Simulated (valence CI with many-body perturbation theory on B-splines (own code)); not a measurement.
From CI to CI+MBPT in Es50+

Computed by valence CI with perturbative core correlation (CI+MBPT): three valence electrons over a frozen Dirac-Fock core [Kr] 4d10, a basis of 8 s, 8 p, 9 d, 9 f, 6 g, 3 h, 2 i functions for each j, with the one-electron correlation potential Σ1 (screened to all orders), the two-electron term Σ2, the three-electron term Σ3, Breit, model QED; selected single and double excitations, second order for the rest (own B-spline code, finite nucleus).

The last digits are not significant, and no measured levels were compared; by estimate large intervals hold to a few tenths of a per cent, small ones and those within an open d or f shell to about a per cent. Core correlation moves these levels by up to 7800 cm⁻¹, and in measured spectra 5 to 20 % of such shifts remained as error; rates that hang on mixing are uncertain with them. Only levels of the ground parity were solved; by the run's estimate the other parity begins above the list, which can be wrong where configurations are misplaced.

Each rung adds one term. CI alone is the Dirac-Coulomb CI over the frozen core; QED comes last and gives the full result, which names the levels. Energies are above (4f5/2^3) J=9/2 on the same rung, in cm⁻¹.

Levels are named by their leading jj configuration (3d3/2^4 stands for four electrons in 3d with j = 3/2), which in mixed levels can hold well under half, so a name can repeat and another be missing. Letters in brackets count levels of one name in rising energy.

```tsv
Level	CI alone	+ Σ1	+ Σ2	+ Σ3	+ Breit	Full
(4f5/2^3) J=3/2	66812	66905	62177	62814	65796	65804
(4f5/2^3) J=5/2	109730	109913	104715	105009	108117	108149
(4f5/2^2 4f7/2) J=11/2 [a]	166086	167425	169446	169583	163554	164198
(4f5/2^2 4f7/2) J=9/2 [a]	201515	202875	203459	203248	198137	198771
(4f5/2^2 4f7/2) J=13/2	227638	229117	229676	229830	220806	221488
(4f5/2^2 4f7/2) J=5/2 [a]	226065	227480	225549	225748	222954	223603
(4f5/2^2 4f7/2) J=3/2 [a]	226956	228376	226449	227594	225365	226014
(4f5/2^2 4f7/2) J=7/2 [a]	230331	231753	230996	230750	226384	227033
(4f5/2^2 4f7/2) J=15/2	262456	263971	262729	262913	252010	252689
(4f5/2^2 4f7/2) J=7/2 [b]	260213	261712	258513	258740	255968	256640
(4f5/2^2 4f7/2) J=1/2	280831	282324	277242	278424	275989	276641
(4f5/2^2 4f7/2) J=5/2 [b]	281106	282571	277295	278009	276381	277020
(4f5/2^2 4f7/2) J=3/2 [b]	282127	283606	278372	279262	277112	277760
(4f5/2^2 4f7/2) J=11/2 [b]	287378	288895	284914	285807	278846	279510
(4f5/2^2 4f7/2) J=9/2 [b]	310318	311974	306838	307096	301169	301890
(4f5/2 4f7/2^2) J=13/2 [a]	361712	364366	367316	367451	355363	356622
(4f5/2 4f7/2^2) J=9/2 [a]	395143	397878	399201	398948	388858	390140
(4f5/2 4f7/2^2) J=7/2 [a]	398534	400923	396998	397462	391905	392928
(4f5/2 4f7/2^2) J=15/2	407619	410411	411678	411954	396923	398229
(4f5/2 4f7/2^2) J=11/2 [a]	406966	409717	411384	410914	399414	400697
(4f5/2 4f7/2^2) J=7/2 [b]	413477	415795	412492	412291	405377	406463
(4f5/2 4f7/2^2) J=3/2 [a]	413759	416528	416412	417488	410024	411310
(4f5/2 4f7/2^2) J=5/2 [a]	435238	438054	437733	438251	429738	431037
(4f5/2 4f7/2^2) J=9/2 [b]	441055	443821	441235	441643	432832	434102
(4f5/2 4f7/2^2) J=1/2	452376	455207	452814	454384	446856	448152
(4f5/2 4f7/2^2) J=11/2 [b]	457465	460343	458993	459398	447186	448505
(4f5/2 4f7/2^2) J=13/2 [b]	464730	467571	466344	467458	453619	454914
(4f5/2 4f7/2^2) J=17/2	477604	480472	478496	478895	461547	462849
(4f5/2 4f7/2^2) J=3/2 [b]	474109	476982	472494	473389	465849	467153
(4f5/2 4f7/2^2) J=5/2 [b]	485795	488659	485033	485139	478317	479607
(4f5/2 4f7/2^2) J=7/2 [c]	513776	516458	508259	508740	502438	503616
```

**Question.** How does the ionisation energy move along the ladder, and which term matters most?

**Answer.** CI alone 2709.1, + Σ1 2713.1, + Σ2 2720.7, + Σ3 2720.8, + Breit 2719.6, + QED 2719.9 eV. The largest step is Σ2, 7.6 eV. NIST lists 2680 ± 140 eV (theoretical).

Time and hardware: the calculation behind this needed 1.7 min on one thread of Arm Neoverse V1. The host was shared, so the time is rough.
